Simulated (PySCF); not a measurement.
NO, charge -1, singlet, at a GFN2-xTB geometry (a state made from the parent by changing its charge); REVPBE/aug-cc-pVDZ (PySCF).

The PySCF input:
```python
from pyscf import gto, scf, dft

mol = gto.Mole()
mol.atom = '''
    N    -0.00000000   -0.00000000   -0.69049269
    O     0.00000000    0.00000000    0.60418110
'''
mol.basis = 'aug-cc-pvdz'
mol.charge = -1
mol.verbose = 4
mol.build()

mf = dft.RKS(mol)
mf.xc = 'revpbe'
mf.kernel()
```

Output, abridged:

```
PySCF version 2.14.0

[INPUT] verbose = 4
[INPUT] num. atoms = 2
[INPUT] num. electrons = 16
[INPUT] charge = -1
[INPUT] spin (= nelec alpha-beta = 2S) = 0
[INPUT] symmetry False subgroup None
[INPUT] Mole.unit = angstrom
[INPUT] Symbol           X                Y                Z      unit          X                Y                Z       unit  Magmom
[...]
nuclear repulsion = 22.8891046072077
number of shells = 16
number of NR pGTOs = 70
number of NR cGTOs = 46
basis = aug-cc-pvdz
ecp = {}

******** <class 'pyscf.dft.rks.RKS'> ********
method = RKS
initial guess = minao
damping factor = 0
level_shift factor = 0
DIIS = <class 'pyscf.scf.diis.CDIIS'>
diis_start_cycle = 1
diis_space = 8
diis_damp = 0
SCF conv_tol = 1e-09
SCF conv_tol_grad = None
SCF max_cycles = 50
direct_scf = True
direct_scf_tol = 1e-13
XC library pyscf.dft.libxc version 7.1.2
    S. Lehtola, C. Steigemann, M. J. T. Oliveira, and M. A. L. Marques,  SoftwareX 7, 1–5 (2018)
XC functionals = revpbe
    Y. Zhang and W. Yang,  Phys. Rev. Lett. 80, 890 (1998)
    J. P. Perdew, K. Burke, and M. Ernzerhof,  Phys. Rev. Lett. 77, 3865 (1996)
    J. P. Perdew, K. Burke, and M. Ernzerhof,  Phys. Rev. Lett. 78, 1396 (1997)
radial grids:
    Treutler-Ahlrichs [JCP 102, 346 (1995); DOI:10.1063/1.469408] (M4) radial grids

becke partition: Becke, JCP 88, 2547 (1988); DOI:10.1063/1.454033
pruning grids: <function nwchem_prune>
grids dens level: 3
symmetrized grids: False
atomic radii adjust function: <function treutler_atomic_radii_adjust>
small_rho_cutoff = 0
Set gradient conv threshold to 3.16228e-05
Initial guess from minao.
tot grids = 27984
init E= -129.881691021935

WARN: HOMO -0.152480803093234 == LUMO -0.152480803093232

cycle= 1 E= -129.743455730547  delta_E= 0.138  |g|= 0.656  |ddm|= 1.72
[...]
cycle= 2 E= -127.941009627748  delta_E=  1.8  |g|= 2.43  |ddm|=  127
[...]
cycle= 3 E= -129.839161989126  delta_E= -1.9  |g|= 0.196  |ddm|=  127
[...]
cycle= 4 E= -129.844360542057  delta_E= -0.0052  |g|= 0.149  |ddm|= 2.82
[...]
cycle= 5 E= -129.847620708418  delta_E= -0.00326  |g|= 0.11  |ddm|= 3.01
[...]
cycle= 6 E= -129.849017687239  delta_E= -0.0014  |g|= 0.0741  |ddm|= 3.07
[...]
cycle= 7 E= -129.847141730463  delta_E= 0.00188  |g|= 0.106  |ddm|= 2.96
[...]
cycle= 8 E= -129.848891956054  delta_E= -0.00175  |g|= 0.0755  |ddm|= 0.112
[...]
cycle= 9 E= -129.848889552975  delta_E= 2.4e-06  |g|= 0.0738  |ddm|= 2.98
[...]
cycle= 10 E= -129.848886815968  delta_E= 2.74e-06  |g|= 0.0739  |ddm|= 0.000653
[...]
[...]
cycle= 22 E= -129.847584918465  delta_E= 0.00121  |g|= 0.0969  |ddm|= 2.93
[...]
cycle= 23 E= -129.847793833949  delta_E= -0.000209  |g|= 0.0935  |ddm|= 2.92
[...]
cycle= 24 E= -129.844108479461  delta_E= 0.00369  |g|= 0.142  |ddm|= 2.87
[...]
cycle= 25 E= -129.845834593919  delta_E= -0.00173  |g|= 0.121  |ddm|= 0.066
[...]
cycle= 26 E= -129.84634438853  delta_E= -0.00051  |g|= 0.115  |ddm|= 2.87
[...]
cycle= 27 E= -129.84710645577  delta_E= -0.000762  |g|= 0.104  |ddm|= 0.0627
[...]
cycle= 28 E= -129.848509558625  delta_E= -0.0014  |g|= 0.0801  |ddm|=  2.9
[...]
cycle= 29 E= -129.848399048285  delta_E= 0.000111  |g|= 0.0819  |ddm|= 2.95
[...]
cycle= 30 E= -129.848392264097  delta_E= 6.78e-06  |g|= 0.0814  |ddm|= 2.94
[...]
cycle= 31 E= -129.848379386399  delta_E= 1.29e-05  |g|= 0.0816  |ddm|= 0.134
[...]
cycle= 32 E= -129.847528214516  delta_E= 0.000851  |g|= 0.0962  |ddm|= 2.92
[...]
cycle= 33 E= -129.848043420023  delta_E= -0.000515  |g|= 0.0878  |ddm|= 0.0323
[...]
cycle= 34 E= -129.84340946604  delta_E= 0.00463  |g|= 0.149  |ddm|= 2.87
[...]
cycle= 35 E= -129.848479323171  delta_E= -0.00507  |g|= 0.0796  |ddm|= 0.331
[...]
cycle= 36 E= -129.848106755348  delta_E= 0.000373  |g|= 0.0867  |ddm|= 0.47
[...]
cycle= 37 E= -129.846787591221  delta_E= 0.00132  |g|= 0.107  |ddm|= 0.107
[...]
cycle= 38 E= -129.845815177894  delta_E= 0.000972  |g|= 0.121  |ddm|= 2.88
[...]
cycle= 39 E= -129.847603206006  delta_E= -0.00179  |g|= 0.095  |ddm|= 0.382
[...]
cycle= 40 E= -129.848505903337  delta_E= -0.000903  |g|= 0.0793  |ddm|= 2.76
[...]
cycle= 41 E= -129.846199559762  delta_E= 0.00231  |g|= 0.116  |ddm|= 2.85
[...]
cycle= 42 E= -129.844484194852  delta_E= 0.00172  |g|= 0.137  |ddm|= 0.0828
[...]
cycle= 43 E= -129.845754856665  delta_E= -0.00127  |g|= 0.122  |ddm|= 0.14
[...]
cycle= 44 E= -129.848155858233  delta_E= -0.0024  |g|= 0.0862  |ddm|= 1.62
[...]
cycle= 45 E= -129.847509704855  delta_E= 0.000646  |g|= 0.0969  |ddm|= 1.04
[...]
cycle= 46 E= -129.842789570972  delta_E= 0.00472  |g|= 0.156  |ddm|= 2.79
[...]
cycle= 47 E= -129.848508422167  delta_E= -0.00572  |g|= 0.0792  |ddm|= 2.25
[...]
cycle= 48 E= -129.848246661268  delta_E= 0.000262  |g|= 0.0842  |ddm|= 2.62

WARN: HOMO 0.139004539470791 == LUMO 0.139845685061863

cycle= 49 E= -129.848558248689  delta_E= -0.000312  |g|= 0.0782  |ddm|= 2.66
[...]
cycle= 50 E= -129.848484293902  delta_E= 7.4e-05  |g|= 0.0797  |ddm|= 1.33
SCF not converged.
SCF energy = -129.848484293902
```

The run did not converge; its last values are not results.
